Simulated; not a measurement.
The numbers below are computed, except where a source is named.
The iridium ion Ir4+, configuration [Xe] 4f14 5d5 (the NIST ground configuration).

Code: a radial shooting solver on a logarithmic mesh with Libxc functionals. Model: Dirac Kohn-Sham, BLYP, spin-unpolarised, spherical densities, finite nucleus; open shells fill j = l - 1/2 first; Fermi nuclear charge, rms radius 5.4032 fm.

Energy parts (eV):
part                       energy
total                  -485776.09
kinetic                 553295.50
electron-nucleus      -1215504.42
Hartree                 185913.60
exchange-correlation     -9480.77

Orbitals (lengths in bohr, moments of r in powers of bohr; <r^-3> diverges for s and p1/2; r(max) is where P^2 peaks):
orbital	occ.	eigenvalue (eV)	<1/r>	<r>	r(max)	<r^-3>
1s1/2	2	-76037.39	92.14	0.01744	0.01082	-
2s1/2	2	-13331.21	22.56	0.07297	0.06251	-
2p1/2	2	-12776.46	22.53	0.06017	0.04620	-
2p3/2	4	-11148.49	18.59	0.06848	0.05335	18750
3s1/2	2	-3153.400	8.282	0.1899	0.1759	-
3p1/2	2	-2903.952	8.199	0.1801	0.1644	-
3p3/2	4	-2547.511	7.175	0.1954	0.1790	4313
3d3/2	4	-2129.444	7.072	0.1705	0.1397	750.4
3d5/2	6	-2052.403	6.835	0.1751	0.1437	628.8
4s1/2	2	-709.0954	3.495	0.4232	0.3977	-
4p1/2	2	-603.6979	3.386	0.4266	0.3964	-
4p3/2	4	-519.3461	3.030	0.4604	0.4268	1022
4d3/2	4	-346.2178	2.822	0.4719	0.4210	158.1
4d5/2	6	-330.5590	2.739	0.4831	0.4305	129.5
5s1/2	2	-143.8182	1.400	0.9731	0.8901	-
5p1/2	2	-110.3866	1.278	1.053	0.9440	-
4f5/2	6	-110.3132	2.335	0.5305	0.3924	25.78
4f7/2	8	-107.1872	2.302	0.5380	0.3971	24.53
5p3/2	4	-96.3886	1.154	1.144	1.023	167.6
5d3/2	4	-50.9616	0.8814	1.469	1.235	16.22
5d5/2	1	-49.3893	0.8556	1.508	1.268	13.10
6s1/2	0	-42.2410	0.5652	2.282	2.099	-
6p1/2	0	-33.9774	0.4965	2.582	2.373	-
6p3/2	0	-31.6694	0.4635	2.753	2.553	28.54

The highest occupied level is 5d5/2 at -49.389 eV. The electron density at the nucleus is 1.821e+06 e/bohr^3. For comparison, the ionisation energy in NIST's Atomic Spectra Database is 57 eV (theoretical). In exact Kohn-Sham theory the highest level is minus the ionisation energy, but local and semilocal functionals leave it too shallow, through self-interaction and a potential that decays too fast; potentials with the right tail come closer.

Beside tabulated values, note that spin-unpolarised runs miss the spin-polarisation part of the exchange energy of open shells.

The run behind this took 0.14 s on one thread (processor not recorded).
